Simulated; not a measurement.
Geometry optimisation, RKS PBE/def2-SVP.

Input file:

```yaml
crystal:
  periodic: [false, false, false]
  atoms:
    - { symbol: Ta, position_ang: [0.0, 0.0, 0.0] }
    - { symbol: F, position_ang: [2.28, 0.0, 0.0] }
    - { symbol: O, position_ang: [0.0, 0.0, 2.02] }
    - { symbol: H, position_ang: [-0.2547, -0.9174, 2.3571] }
    - { symbol: O, position_ang: [0.0, 0.0, -2.02] }
    - { symbol: H, position_ang: [-0.6343, -0.71, -2.3571] }
    - { symbol: O, position_ang: [-1.01, 1.7493, 0.0] }
    - { symbol: H, position_ang: [-1.4859, 1.8638, 0.8834] }
    - { symbol: O, position_ang: [-1.01, -1.7493, 0.0] }
    - { symbol: H, position_ang: [-1.6563, -1.7655, 0.776] }
    - { symbol: H, position_ang: [0.6622, 1.6413, 1.1303] }
    - { symbol: H, position_ang: [1.6779, 1.1985, 0.8254] }
basis:
  gaussian: { orbitals: def2-SVP }
hamiltonian:
  xc: pbe
relax:
  f_tol: 0.15
  max_steps: 25
  restrain:
    - { distance: [0, 10], at: 1.8, k: 30.0 }
    - { distance: [11, 1], at: 0.92, k: 30.0 }
    - { distance: [0, 1], at: 3.13, k: 30.0 }
    - { distance: [11, 10], at: 1.86, k: 30.0 }
```

Run as:

```bash
$ dft run input.yaml --threads 4 --pin off --max-ram 5120MiB --backend cpu --events-out ev --progress --plain --runs-dir out
```

Question: Where does it end, and by what steps?

Answer: The run ended unconverged. The restraints hold the end off the free minimum; the threshold counts their pulls, which the force column leaves out. Restrained pairs: Ta1–H11 (2.10 → 1.81 Å), F2–H12 (1.57 → 0.94 Å), Ta1–F2 (2.28 → 3.13 Å), H11–H12 (1.15 → 1.85 Å). After 24 steps the energy has fallen by 2.118 eV (the restraints' own energy left out); H6 moved furthest, 1.91 Å.

```csv
step,energy less start (eV),largest force component (eV/Å),accepted
0,0.0000,3.582,yes
1,0.8912,3.447,yes
2,0.9620,3.544,yes
3,0.3663,2.940,yes
4,-0.3622,1.475,yes
5,-0.8948,0.972,yes
6,-1.1871,1.285,yes
7,-1.4303,0.672,yes
8,-1.5939,0.848,yes
9,-1.7397,0.599,yes
10,-1.8498,0.622,yes
11,-1.9059,0.719,yes
12,-1.9540,0.448,yes
13,-1.9772,0.737,yes
14,-2.0178,0.804,yes
15,-2.0355,0.518,yes
16,-2.0364,0.919,no
17,-2.0554,0.601,yes
18,-2.0698,0.607,yes
19,-2.0833,0.558,yes
20,-2.1004,0.658,yes
21,-2.1075,0.669,yes
22,-2.1139,0.669,yes
23,-2.1180,0.489,yes
24,-2.0979,0.628,no
```

```xyz
12
Properties=species:S:1:pos:R:3
Ta -0.590 0.291 0.138
F 2.099 -1.298 0.301
O -0.325 0.263 2.056
H 0.340 0.662 2.645
O -0.189 0.507 -1.717
H 0.525 0.810 -2.309
O -2.051 1.532 0.155
H -2.654 1.607 0.917
O -1.075 -1.571 0.091
H -0.759 -2.194 0.775
H 1.037 1.068 0.272
H 2.211 -0.365 0.292
```

The run took 40 s on 4 threads of Intel(R) Xeon(R) Platinum 8488C (Sapphire Rapids), with other jobs on the host, peak memory 0.21 GiB.
